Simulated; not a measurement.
`CBC(Cl)Br` + HBr → `ClC(Br)Br` + `BC`  (substitution at a C–B bond)

Gas-phase electronic energies from the program, PBE0-D4/def2-TZVP geometries. CCSD(T)/CBS adds triple-zeta CCSD(T) − MP2 to the extrapolated MP2 energy (def2 sets, frozen cores). This one scheme is used for every species. Functionals use def2-TZVPP. B3LYP here is the variant with VWN-RPA as its local correlation; programs differ in this. For Br outer-core shells are correlated without core-valence functions, which leaves a few kJ/mol of doubt a bond. Scalar relativity is left out up to krypton. Each species was taken in one conformer, which may not be the lowest. Close contacts that the SMILES don't draw, and that count in the energies: Br···B 2.46 Å in `CBC(Cl)Br`.

Task: Is it downhill or uphill in electronic energy at CCSD(T)/CBS, and by how much? (An estimate is asked.)

Result: Computed: Uphill: ΔE = +1.12 eV.

Task: What do these levels give: PBE0-D4, B3LYP-D4, ωB97X-V, r2SCAN, B3LYP, SCS-MP2/def2-QZVPP? (An estimate is asked.)

Result: the program gave: PBE0-D4 1.17, B3LYP-D4 1.10, ωB97X-V 1.08, r2SCAN 1.17, B3LYP 1.06, SCS-MP2/def2-QZVPP 1.04 eV.

Largest T1 diagnostic among the species: 0.010.

The D4 term adds +0.04 eV with B3LYP and +0.03 eV with PBE0; it sums over pairs of atoms, weighted by their polarisabilities, and B3LYP, whose exchange is more repulsive, gets the larger term. In def2-TZVPP, CCSD(T) changes the Hartree–Fock value by +0.13 eV (the triples alone add +0.02 eV) and MP2 changes it by +0.10 eV.

Wall-clock times of runs on species here (2 to 10 atoms): PBE0-D4/def2-TZVPP single point (4 runs), 0.5 to 4.3 s each; wB97X-V/def2-TZVPP single point (4 runs), 1.1 to 11 s each; CCSD(T)/def2-TZVPP single point (4 runs), 0.89 s to 4.5 min each; PBE0-D4/def2-TZVP vibrational analysis (3 runs), 3.5 to 47 s each. They ran on 2 to 4 threads of AMD EPYC 7R13 or Arm Neoverse V1 (where recorded). Some hosts were shared, so the times are rough. The program was a development build.
